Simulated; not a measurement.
Effect of the nuclear size on the fermium ion Fm2+, [Rn] 5f12. Method: Dirac Kohn-Sham, exchange-only LDA, spin-unpolarised, spherical densities, finite nucleus; open shells are shared between the two j in proportion to 2j + 1; Fermi nuclear charge, rms radius 5.89 fm; computed with a radial shooting solver on a logarithmic mesh with Libxc functionals. The rms radius is varied about that value; shifts are against it.

| rms radius (fm) | total energy shift (eV) | density at nucleus (e/bohr^3) | 1s1/2 shift (meV) | 2s1/2 shift (meV) | 5p1/2 shift (meV) | 6s1/2 shift (meV) | 6p1/2 shift (meV) | 5f7/2 shift (meV) | 7s1/2 (empty) shift (meV) |
|---|---|---|---|---|---|---|---|---|---|
| 4.8847 | -253 | 1.379e+07 | -95100 | -17500 | -32.4 | -64.3 | -5.43 | 3.57 | -8.36 |
| 5.6557 | -59.2 | 1.246e+07 | -22300 | -4110 | -7.62 | -15.1 | -1.28 | 0.837 | -1.96 |
| 5.8852 | 0 | 1.212e+07 | 0.000 | 0.000 | 0.000 | 0.000 | 0.000 | 0.000 | 0.000 |
| 6.1147 | 60.0 | 1.18e+07 | 22600 | 4160 | 7.73 | 15.3 | 1.30 | -0.848 | 1.98 |
| 7.3212 | 386 | 1.042e+07 | 146000 | 26800 | 50.1 | 98.2 | 8.39 | -5.47 | 12.8 |

Slopes of the eigenvalues against <r^2> in GHz/fm^2, as finite differences over the two radii next to the reference (eigenvalue slopes, not the field-shift constants of lines): 1s1/2 2010000, 2s1/2 370000, 5p1/2 687, 6s1/2 1360, 6p1/2 115, 5f7/2 -75.4, 7s1/2 (empty) 176.

Time and hardware: 5 timed runs behind this took 0.3 to 0.32 s of wall time each (median 0.3 s), on one thread (processor not recorded).
